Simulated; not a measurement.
Someone proposes this structure and relaxes it. BHN (intended: SMILES B=[N]), all coordinates scaled by 1.25.

```xyz
3

B     -0.0385    -0.0001    -0.0005
N      1.5085    -0.0038     0.0154
H     -1.4701     0.0039    -0.0149
```
Charge 0, spin multiplicity 2.

Calculation: frozen-core MP2/def2-TZVP, unrestricted.

After 8 energy evaluations the energy has fallen by 57.0 kcal/mol and the intended bonds are there. Against the start: Newly counted as bonds: B1–H3 (1.43 → 1.17 Å). The end point (C∞v): minimum.

Final geometry:
Bonds (Å): B1–N2 1.303, B1–H3 1.171; angles (°): N2–B1–H3 180.0.

Another start of this set ends 24.0 kcal/mol lower at this level (bonds 1 B–N, 1 H–N; C∞v). At the end point <S²> of the reference = 0.78. Bonds are judged by distance (1.2 times the sum of covalent radii, 1.32 for bridging hydrogen, 1.5 where pieces are held stiffly; atoms across a flat four-ring of two O, N, S or halogen bridges, and doubly bridged s-block atoms, are not joined).
